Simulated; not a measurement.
The numbers below are computed, except where a source is named.
Species: Eu V. Configuration: [Kr] 4d10 4f5 5s1.5 5p6 5f0.5 (fractional occupations, a model configuration).

Code: a radial shooting solver on a logarithmic mesh with Libxc functionals. Model: scalar-relativistic Kohn-Sham, r2SCAN, spin-polarised, spherical densities, finite nucleus; open shells are filled with parallel spins first (spin-orbit coupling, left out, can overturn this in heavy ions); meta-GGA in the generalised Kohn-Sham scheme; Fermi nuclear charge, rms radius 5.1115 fm.

Energy parts (Ry):
total: -21680.5429
kinetic: 23226.4319
electron-nucleus: -52600.4983
Hartree: 8174.9086
exchange-correlation: -481.3850

Orbitals (lengths in bohr, moments of r in powers of bohr; r(max) is where P^2 peaks):
orbital  occ.  eigenvalue (Ry)   r(max)      <r>
1s up       1        -3564.226  0.01420  0.02232
1s down     1        -3564.221  0.01420  0.02232
2s up       1        -590.4081  0.08052  0.09509
2s down     1        -590.4070  0.08052  0.09509
2p up       3        -526.2446  0.06514  0.08391
2p down     3        -526.2420  0.06514  0.08391
3s up       1        -134.0050   0.2286   0.2493
3s down     1        -133.8162   0.2285   0.2491
3p up       3        -113.9315   0.2243   0.2479
3p down     3        -113.7421   0.2242   0.2476
3d up       5        -87.07166   0.1841   0.2261
3d down     5        -86.92296   0.1840   0.2258
4s up       1        -30.47236   0.5269   0.5645
4s down     1        -30.01552   0.5267   0.5645
4p up       3        -23.80770   0.5495   0.5965
4p down     3        -23.34920   0.5492   0.5965
4d up       5        -14.47906   0.5712   0.6471
4d down     5        -14.01524   0.5709   0.6478
4f up       5         -4.35714   0.5757   0.8075
4f down     0         -3.91286   0.5774   0.8274
5s up       1         -7.02849    1.196    1.302
5s down   0.5         -6.76305    1.211    1.329
5p up       3         -5.24311    1.327    1.465
5p down     3         -5.04295    1.349    1.497
5d up       0         -2.93817    1.647    1.902
5d down     0         -2.79129    1.677    1.911
5f up     0.5         -1.30641    3.209    3.591
6s up       0         -2.41229    2.724    2.894
6s down     0         -2.21369    2.712    2.892
6p up       0         -1.95652    3.144    3.342
6f up       0         -0.77803    6.649    6.392

The highest occupied level is 5f up at -17.775 eV. The configuration is held as typed, so some empty levels lie below it. The electron density at the nucleus is 6.053e+05 e/bohr^3 (large components only). Spin moment in Bohr magnetons: 6. Summed over all electrons, <r^2> = 38.23 bohr^2, which gives a Langevin (diamagnetic) susceptibility term of -30.3 x 10^-6 cm^3/mol. The spin density at the nucleus is 153.8 e/bohr^3 (1s 0.8, 2s 0.0, 3s -14.3, 4s 2.7, 5s 164.5). The density falls to 0.001 e/bohr^3 at r = 3.68 bohr.

The run behind this took 0.34 s of wall time on one thread (processor not recorded).
